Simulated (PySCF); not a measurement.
PySCF job for N-ethyl-methylboronamidic acid (C3H10BNO), SMILES CCNB(C)O, M06-2X/def2-TZVP. Coordinates come from a B3LYP-D3(BJ)/def2-SVP optimisation. Other conformers were not sampled.

```python
import numpy as np
from pyscf import gto, scf, dft, lo
from pyscf.data import radii
from pyscf.prop.polarizability import rks as pol

mol = gto.M(
    atom='''
    C     2.52786023   -0.42863810    0.17074666
    C     1.44326597    0.35322564   -0.57058160
    N     0.16155896   -0.32713178   -0.58810517
    B    -1.01132332    0.06975973    0.08646636
    C    -2.34015032   -0.79685713    0.01134224
    O    -0.95549664    1.24416764    0.81141695
    H     2.69017094   -1.41883480   -0.28842717
    H     2.24183435   -0.58925293    1.22225812
    H     3.48947101    0.10999323    0.15084929
    H     1.29406099    1.33137416   -0.09107179
    H     1.78077491    0.55677792   -1.60473826
    H     0.15284696   -1.19786980   -1.10685716
    H    -3.17512614   -0.20559637   -0.40559848
    H    -2.65851136   -1.11960437    1.01887169
    H    -2.23927235   -1.70300354   -0.60690582
    H    -1.79242781    1.45741679    1.23564464
    ''',
    basis='def2-TZVP',
    charge=0,
    spin=0,
    max_memory=1600,
    verbose=4,
)
mf = dft.RKS(mol, xc='m06-2x').density_fit(auxbasis='def2-universal-jkfit')
mf.grids.level = 4
mf.conv_tol = 1e-10
mf.max_cycle = 100
mf.kernel()
mf.analyze()

# [left out here: the lines that compute and print the populations, bond orders, multipoles, ESP charges and polarizability]
```

It prints:

```
[...]
MO #237 energy= 6.70428225803108   occ= 0
MO #238 energy= 6.71616386103315   occ= 0
MO #239 energy= 6.90702751523414   occ= 0
MO #240 energy= 7.23242629754899   occ= 0
MO #241 energy= 15.8650857047723   occ= 0
MO #242 energy= 22.3862118155132   occ= 0
MO #243 energy= 22.4254426864595   occ= 0
MO #244 energy= 22.6032137800859   occ= 0
MO #245 energy= 32.5087902761352   occ= 0
MO #246 energy= 43.7206006342918   occ= 0
 ** Mulliken pop on meta-lowdin orthogonal AOs  **
 ** Mulliken pop  **
pop of  0 C 1s            1.99995
pop of  0 C 2s            1.03364
pop of  0 C 3s            0.00196
pop of  0 C 4s            0.00114
pop of  0 C 5s            0.00003
pop of  0 C 2px           1.07577
pop of  0 C 2py           1.09751
pop of  0 C 2pz           1.10492
pop of  0 C 3px           0.00233
pop of  0 C 3py           0.00243
pop of  0 C 3pz           0.00181
pop of  0 C 4px           0.00026
pop of  0 C 4py           0.00022
pop of  0 C 4pz           0.00021
pop of  0 C 3dxy          0.00117
pop of  0 C 3dyz          0.00073
pop of  0 C 3dz^2         0.00104
pop of  0 C 3dxz          0.00059
pop of  0 C 3dx2-y2       0.00074
pop of  0 C 4dxy          0.00014
pop of  0 C 4dyz          0.00011
pop of  0 C 4dz^2         0.00025
pop of  0 C 4dxz          0.00007
pop of  0 C 4dx2-y2       0.00027
pop of  0 C 4f-3          0.00063
pop of  0 C 4f-2          0.00015
pop of  0 C 4f-1          0.00008
pop of  0 C 4f+0          0.00053
pop of  0 C 4f+1          0.00034
pop of  0 C 4f+2          0.00010
pop of  0 C 4f+3          0.00004
pop of  1 C 1s            1.99995
pop of  1 C 2s            0.99318
pop of  1 C 3s            0.00206
pop of  1 C 4s            0.00056
pop of  1 C 5s            0.00004
pop of  1 C 2px           0.90733
pop of  1 C 2py           1.05681
pop of  1 C 2pz           1.10236
pop of  1 C 3px           0.00356
pop of  1 C 3py           0.00243
pop of  1 C 3pz           0.00239
pop of  1 C 4px           0.00036
pop of  1 C 4py           0.00041
pop of  1 C 4pz           0.00029
pop of  1 C 3dxy          0.00156
pop of  1 C 3dyz          0.00122
pop of  1 C 3dz^2         0.00132
pop of  1 C 3dxz          0.00176
pop of  1 C 3dx2-y2       0.00114
pop of  1 C 4dxy          0.00014
pop of  1 C 4dyz          0.00020
pop of  1 C 4dz^2         0.00025
pop of  1 C 4dxz          0.00011
pop of  1 C 4dx2-y2       0.00027
pop of  1 C 4f-3          0.00041
pop of  1 C 4f-2          0.00020
pop of  1 C 4f-1          0.00007
pop of  1 C 4f+0          0.00044
pop of  1 C 4f+1          0.00027
pop of  1 C 4f+2          0.00014
pop of  1 C 4f+3          0.00003
pop of  2 N 1s            1.99997
pop of  2 N 2s            1.21932
pop of  2 N 3s            0.00169
pop of  2 N 4s            0.00056
pop of  2 N 5s            0.00001
pop of  2 N 2px           1.26024
pop of  2 N 2py           1.31905
pop of  2 N 2pz           1.52664
pop of  2 N 3px           0.00222
pop of  2 N 3py           0.00526
pop of  2 N 3pz           0.01119
pop of  2 N 4px           0.00017
pop of  2 N 4py           0.00053
pop of  2 N 4pz           0.00034
pop of  2 N 3dxy          0.00040
pop of  2 N 3dyz          0.00153
pop of  2 N 3dz^2         0.00061
pop of  2 N 3dxz          0.00078
pop of  2 N 3dx2-y2       0.00077
pop of  2 N 4dxy          0.00011
pop of  2 N 4dyz          0.00017
pop of  2 N 4dz^2         0.00009
pop of  2 N 4dxz          0.00014
pop of  2 N 4dx2-y2       0.00024
pop of  2 N 4f-3          0.00040
pop of  2 N 4f-2          0.00020
pop of  2 N 4f-1          0.00019
pop of  2 N 4f+0          0.00030
pop of  2 N 4f+1          0.00023
pop of  2 N 4f+2          0.00057
pop of  2 N 4f+3          0.00008
pop of  3 B 1s            1.99975
pop of  3 B 2s            0.70457
pop of  3 B 3s            0.00437
pop of  3 B 4s            0.00033
pop of  3 B 5s            0.00097
pop of  3 B 2px           0.75276
pop of  3 B 2py           0.60940
pop of  3 B 2pz           0.54718
pop of  3 B 3px           0.00608
pop of  3 B 3py           0.00881
pop of  3 B 3pz           0.00453
pop of  3 B 4px           0.00106
pop of  3 B 4py           0.00148
pop of  3 B 4pz           0.00086
pop of  3 B 3dxy          0.00362
pop of  3 B 3dyz          0.00173
pop of  3 B 3dz^2         0.00679
pop of  3 B 3dxz          0.00229
pop of  3 B 3dx2-y2       0.00155
pop of  3 B 4dxy          0.00044
pop of  3 B 4dyz          0.00020
pop of  3 B 4dz^2         0.00034
pop of  3 B 4dxz          0.00027
pop of  3 B 4dx2-y2       0.00047
pop of  3 B 4f-3          0.00016
pop of  3 B 4f-2          0.00043
pop of  3 B 4f-1          0.00047
pop of  3 B 4f+0          0.00036
pop of  3 B 4f+1          0.00024
pop of  3 B 4f+2          0.00031
pop of  3 B 4f+3          0.00010
pop of  4 C 1s            1.99995
pop of  4 C 2s            1.03273
pop of  4 C 3s            0.00162
pop of  4 C 4s            0.00113
pop of  4 C 5s            0.00002
pop of  4 C 2px           1.17850
pop of  4 C 2py           1.13638
pop of  4 C 2pz           1.11343
pop of  4 C 3px           0.00125
pop of  4 C 3py           0.00139
pop of  4 C 3pz           0.00141
pop of  4 C 4px           0.00032
pop of  4 C 4py           0.00013
pop of  4 C 4pz           0.00009
pop of  4 C 3dxy          0.00082
pop of  4 C 3dyz          0.00076
pop of  4 C 3dz^2         0.00089
pop of  4 C 3dxz          0.00031
pop of  4 C 3dx2-y2       0.00039
pop of  4 C 4dxy          0.00018
pop of  4 C 4dyz          0.00029
pop of  4 C 4dz^2         0.00016
pop of  4 C 4dxz          0.00022
pop of  4 C 4dx2-y2       0.00031
pop of  4 C 4f-3          0.00061
pop of  4 C 4f-2          0.00028
pop of  4 C 4f-1          0.00032
pop of  4 C 4f+0          0.00038
pop of  4 C 4f+1          0.00018
pop of  4 C 4f+2          0.00009
pop of  4 C 4f+3          0.00003
pop of  5 O 1s            1.99998
pop of  5 O 2s            1.56922
pop of  5 O 3s            0.00337
pop of  5 O 4s            0.00084
pop of  5 O 5s            0.00001
pop of  5 O 2px           1.59945
pop of  5 O 2py           1.67592
pop of  5 O 2pz           1.68251
pop of  5 O 3px           0.00377
pop of  5 O 3py           0.00426
pop of  5 O 3pz           0.00422
pop of  5 O 4px           0.00053
pop of  5 O 4py           0.00034
pop of  5 O 4pz           0.00034
pop of  5 O 3dxy          0.00129
pop of  5 O 3dyz          0.00227
pop of  5 O 3dz^2         0.00105
pop of  5 O 3dxz          0.00219
pop of  5 O 3dx2-y2       0.00341
pop of  5 O 4dxy          0.00009
pop of  5 O 4dyz          0.00024
pop of  5 O 4dz^2         0.00008
pop of  5 O 4dxz          0.00011
pop of  5 O 4dx2-y2       0.00013
pop of  5 O 4f-3          0.00015
pop of  5 O 4f-2          0.00017
pop of  5 O 4f-1          0.00014
pop of  5 O 4f+0          0.00014
pop of  5 O 4f+1          0.00005
pop of  5 O 4f+2          0.00051
pop of  5 O 4f+3          0.00005
pop of  6 H 1s            0.89351
pop of  6 H 2s            0.00362
pop of  6 H 3s            0.00215
pop of  6 H 2px           0.00005
pop of  6 H 2py           0.00059
pop of  6 H 2pz           0.00011
pop of  7 H 1s            0.88246
pop of  7 H 2s            0.00379
pop of  7 H 3s            0.00233
pop of  7 H 2px           0.00007
pop of  7 H 2py           0.00004
pop of  7 H 2pz           0.00063
pop of  8 H 1s            0.88578
pop of  8 H 2s            0.00371
pop of  8 H 3s            0.00221
pop of  8 H 2px           0.00058
pop of  8 H 2py           0.00017
pop of  8 H 2pz           0.00002
pop of  9 H 1s            0.86966
pop of  9 H 2s            0.00457
pop of  9 H 3s            0.00261
pop of  9 H 2px           0.00010
pop of  9 H 2py           0.00067
pop of  9 H 2pz           0.00022
pop of  10 H 1s           0.89649
pop of  10 H 2s           0.00381
pop of  10 H 3s           0.00238
pop of  10 H 2px          0.00016
pop of  10 H 2py          0.00012
pop of  10 H 2pz          0.00073
pop of  11 H 1s           0.76423
pop of  11 H 2s           0.00471
pop of  11 H 3s           0.00370
pop of  11 H 2px          0.00017
pop of  11 H 2py          0.00089
pop of  11 H 2pz          0.00122
pop of  12 H 1s           0.87619
pop of  12 H 2s           0.00349
pop of  12 H 3s           0.00210
pop of  12 H 2px          0.00042
pop of  12 H 2py          0.00016
pop of  12 H 2pz          0.00013
pop of  13 H 1s           0.87599
pop of  13 H 2s           0.00348
pop of  13 H 3s           0.00210
pop of  13 H 2px          0.00012
pop of  13 H 2py          0.00011
pop of  13 H 2pz          0.00048
pop of  14 H 1s           0.88144
pop of  14 H 2s           0.00327
pop of  14 H 3s           0.00204
pop of  14 H 2px          0.00005
pop of  14 H 2py          0.00043
pop of  14 H 2pz          0.00020
pop of  15 H 1s           0.63563
pop of  15 H 2s           0.00710
pop of  15 H 3s           0.00557
pop of  15 H 2px          0.00101
pop of  15 H 2py          0.00116
pop of  15 H 2pz          0.00141
 [note: PySCF takes these on meta-Lowdin orbitals]
 ** Mulliken atomic charges  **
charge of    0C =     -0.32915
charge of    1C =     -0.08124
charge of    2N =     -0.35400
charge of    3B =      0.33805
charge of    4C =     -0.47454
charge of    5O =     -0.55683
charge of    6H =      0.09997
charge of    7H =      0.11069
charge of    8H =      0.10752
charge of    9H =      0.12218
charge of   10H =      0.09631
charge of   11H =      0.22508
charge of   12H =      0.11752
charge of   13H =      0.11772
charge of   14H =      0.11258
charge of   15H =      0.34812
Dipole moment(X, Y, Z, Debye): -0.45099, -0.64576, -0.20462
Mulliken charges [-0.4058 -0.1478 -0.4337  0.353  -0.5425 -0.4816  0.1263  0.1403  0.1323
  0.1557  0.1284  0.2263  0.1461  0.1469  0.1292  0.3271] spin [0. 0. 0. 0. 0. 0. 0. 0. 0. 0. 0. 0. 0. 0. 0. 0.]
lowdin charges [-0.3222 -0.3013  0.1569 -0.8741 -0.282   0.1559  0.1172  0.1237  0.1214
  0.1464  0.1274  0.1969  0.1442  0.1443  0.1382  0.207 ] spin [0. 0. 0. 0. 0. 0. 0. 0. 0. 0. 0. 0. 0. 0. 0. 0.]
meta_lowdin charges [-0.3292 -0.0812 -0.354   0.3381 -0.4745 -0.5568  0.1     0.1107  0.1075
  0.1222  0.0963  0.2251  0.1175  0.1177  0.1126  0.3481] spin [0. 0. 0. 0. 0. 0. 0. 0. 0. 0. 0. 0. 0. 0. 0. 0.]
IAO charges [-0.4132 -0.1302 -0.4408  0.4263 -0.5922 -0.5895  0.1285  0.1399  0.1362
  0.1513  0.1251  0.2582  0.1462  0.1464  0.1413  0.3666] spin [0. 0. 0. 0. 0. 0. 0. 0. 0. 0. 0. 0. 0. 0. 0. 0.]
bond order C1-C2: Mayer 0.944, Wiberg (Lowdin) 1.303
bond order C1-N3: Mayer -0.009, Wiberg (Lowdin) 0.123
bond order C2-N3: Mayer 0.873, Wiberg (Lowdin) 1.268
bond order C2-B4: Mayer 0.013, Wiberg (Lowdin) 0.226
bond order N3-B4: Mayer 1.325, Wiberg (Lowdin) 1.672
bond order N3-C5: Mayer 0.004, Wiberg (Lowdin) 0.124
bond order B4-C5: Mayer 0.998, Wiberg (Lowdin) 1.275
bond order N3-O6: Mayer 0.021, Wiberg (Lowdin) 0.105
bond order B4-O6: Mayer 1.238, Wiberg (Lowdin) 1.907
bond order C1-H7: Mayer 0.975, Wiberg (Lowdin) 0.909
bond order C1-H8: Mayer 0.970, Wiberg (Lowdin) 0.907
bond order C1-H9: Mayer 0.973, Wiberg (Lowdin) 0.907
bond order C2-H10: Mayer 0.980, Wiberg (Lowdin) 0.847
bond order C2-H11: Mayer 0.978, Wiberg (Lowdin) 0.866
bond order N3-H12: Mayer 0.919, Wiberg (Lowdin) 0.834
bond order B4-H12: Mayer 0.010, Wiberg (Lowdin) 0.129
bond order B4-H13: Mayer 0.005, Wiberg (Lowdin) 0.120
bond order C5-H13: Mayer 0.955, Wiberg (Lowdin) 0.866
bond order B4-H14: Mayer 0.006, Wiberg (Lowdin) 0.120
bond order C5-H14: Mayer 0.954, Wiberg (Lowdin) 0.866
bond order B4-H15: Mayer 0.002, Wiberg (Lowdin) 0.113
bond order C5-H15: Mayer 0.966, Wiberg (Lowdin) 0.874
bond order B4-H16: Mayer 0.020, Wiberg (Lowdin) 0.144
bond order O6-H16: Mayer 0.881, Wiberg (Lowdin) 0.955
dipole / D [-0.451  -0.6458 -0.2046] traceless quadrupole (Buckingham) / D A [[ 2.9392 -2.6211 -4.2101]
 [-2.6211 -2.2248  2.5665]
 [-4.2101  2.5665 -0.7144]]
ESP charges [-0.4845  0.3958 -0.8185  0.7274 -0.8399 -0.7018  0.1168  0.1418  0.1019
  0.0301 -0.0158  0.3657  0.1825  0.187   0.1876  0.4239]
Isotropic polarizability 63.1457691287
Polarizability anisotropy 20.0261547588
 [note: both in bohr^3. PySCF forms this anisotropy from the diagonal elements only, so it depends on the axes; the off-diagonal elements (xy 0.36, xz -3.85, yz 2.40) make the rotation-invariant anisotropy larger]
```

Self-consistency was reached.

Cost: about 10 core-minutes (a rough figure).
